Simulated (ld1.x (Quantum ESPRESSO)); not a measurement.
**Ra (Z = 88): excitation energies, all-electron against TM**

ld1.x (Quantum ESPRESSO) 7.5 input, shortened:

```
&input
   title='Ra', zed=88., rel=1, dft='PBE', iswitch=3,
   config='[Rn] 6d0 7s2 7p0'
 /
 &inputp
   pseudotype=2, tm=.true., lloc=-1, rcloc=2.45,
   nlcc=.true., new_core_ps=.true.
 /
3
6S  1  0   2.00   0.00  2.50  2.50  0.0
6P  2  1   6.00   0.00  3.50  3.50  0.0
6D  3  2   0.00   0.00  4.20  4.20  0.0
 &test
   configts(1)='6s2 6p6 6d0 7s2 7p0'
 /
```

Occupied shells without a wave of their own: 7s. They enter only through the test configuration that unscreens the potential, and ld1.x also counts them in the model core charge.

Energies are relative to the spin-unpolarised reference configuration 6s2 6p6 6d0 7s2 7p0; without spin polarisation the order of configurations can differ from experiment.

ld1.x takes every shell without a wave as core, so the model core holds the 7s electrons as well and exchange and correlation see them twice. This cancels in the reference configuration, but the file is broken for other ones, and its errors say nothing about a proper core correction.

```
  valence configuration  charge  ΔE all-electron (eV)  error AE − PS (meV)
    6s2 6p6 6d0 7s1 7p0      +1                 5.445                 -385
    6s2 6p6 6d0 7s0 7p0      +2                15.593                -1234
  6s2 6p6 6d0 7s1.5 7p0    +0.5                 2.169                 -140
    6s2 6p6 6d0 7s1 7p1       0                 2.341                 -196
    6s2 6p6 6d0 7s0 7p1      +1                 8.504                 -602
6s2 6p6 6d0.5 7s1.5 7p0       0                 0.987                  -96
    6s2 6p5 6d0 7s2 7p0      +1                20.797                 +3.3
```

Levels in the configuration 6s2 6p6 6d0 7s0 7p1:

| level | all-electron (eV) | pseudo (eV) |
| --- | --- | --- |
| 6s | -41.959 | -42.256 |
| 6p | -23.441 | -23.671 |
| 7p | -5.363 | -5.672 |

The run behind this needed 2.9 s of wall time on one thread (processor not recorded).
